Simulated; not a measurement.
Mean bond length (Å) of eight boron compounds: PBE-D3(BJ) beside PBE0-D3(BJ), computed with an electronic-structure code for isolated molecules in the bases named; differences from unrounded values. The eight are the first of their class met in an unordered collection, after screening for sound electronic states; none was chosen by its value. Each level has its own optimised geometry.

| molecule | basis | PBE0-D3(BJ) | PBE-D3(BJ) | difference |
|---|---|---|---|---|
| boron monoxide dimer (B₂O₂), SMILES B(B=O)=O | def2-TZVP | 1.345 | 1.352 | 0.008 |
| C₂H₇BO₃, SMILES [C@@H](B(O)O)(C)O | def2-SVP | 1.213 | [?] | [?] |
| C4H8BN, SMILES B1(C)[C@@H](N=C1)C | def2-SVP | 1.272 | 1.281 | 0.009 |
| C2H9BN2O, SMILES C(C)NB(N)O | def2-SVP | 1.192 | 1.202 | 0.009 |
| C₂BFN₂O₂, SMILES O=C=NB(F)N=C=O | def2-SVP | 1.267 | [?] | [?] |
| B(Me)(NCO)2 (C3H3BN2O2), SMILES CB(N=C=O)N=C=O | def2-SVP | 1.244 | [?] | [?] |
| B(Br)(Me)(vinyl) (C3H6BBr), SMILES C=CB(C)Br | def2-SVP | 1.298 | 1.307 | 0.008 |
| C2H6BFO2, SMILES COB(O)CF | def2-SVP | 1.234 | 1.245 | 0.011 |

Q: Fill in the missing entries. (Estimate from the structure and the level; the computed values follow.)

A: 
- B(Me)(NCO)2 (C3H3BN2O2), SMILES CB(N=C=O)N=C=O, PBE-D3(BJ): 1.255
- B(Me)(NCO)2 (C3H3BN2O2), SMILES CB(N=C=O)N=C=O, difference: 0.010
- C₂BFN₂O₂, SMILES O=C=NB(F)N=C=O, PBE-D3(BJ): 1.279
- C₂BFN₂O₂, SMILES O=C=NB(F)N=C=O, difference: 0.012
- C₂H₇BO₃, SMILES [C@@H](B(O)O)(C)O, PBE-D3(BJ): 1.224
- C₂H₇BO₃, SMILES [C@@H](B(O)O)(C)O, difference: 0.011

PBE-D3(BJ) lies below PBE0-D3(BJ) in 0 and above it in 8 of the eight; the mean signed difference is 0.010 and the largest 0.012 Å.
